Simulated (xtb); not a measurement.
C₃H₉O, charge +1, singlet, geometry from GFN2-xTB.

The xtb input:
```
$ xtb mol.xyz --gfn 2 --chrg 1 --json

# file mol.xyz
13

O      0.05586026    -0.68329506     0.10783272
C     -0.01267142     0.78735284     0.04115579
C      1.38355249    -1.24026318    -0.03569941
C     -1.46605047     1.19333821    -0.02607106
H      0.46194579     1.14755225     0.95586541
H      0.54921487     1.13949274    -0.82841198
H      1.30407869    -2.32340103     0.04514691
H      1.83952611    -0.96559385    -0.98766160
H      1.99255470    -0.86591714     0.78630868
H     -1.93476522     0.85317512    -0.94730704
H     -2.01811662     0.80424113     0.82553218
H     -1.53452893     2.27727882    -0.00067742
H     -0.53577495    -1.04303488    -0.58776898
```

**Question.** Estimate the HOMO-LUMO gap that xtb with GFN2-xTB returns for this input.

**Answer.** 9.02 eV

**Question.** What partial charges in atom order does GFN2-xTB give?

**Answer.** O1 -0.10, C2 0.03, C3 -0.03, C4 -0.15, H5 0.12, H6 0.10, H7 0.13, H8 0.11, H9 0.13, H10 0.08, H11 0.09, H12 0.11, H13 0.38

**Question.** Estimate the total energy that GFN2-xTB returns for this input.

**Answer.** -14.6033 Eh
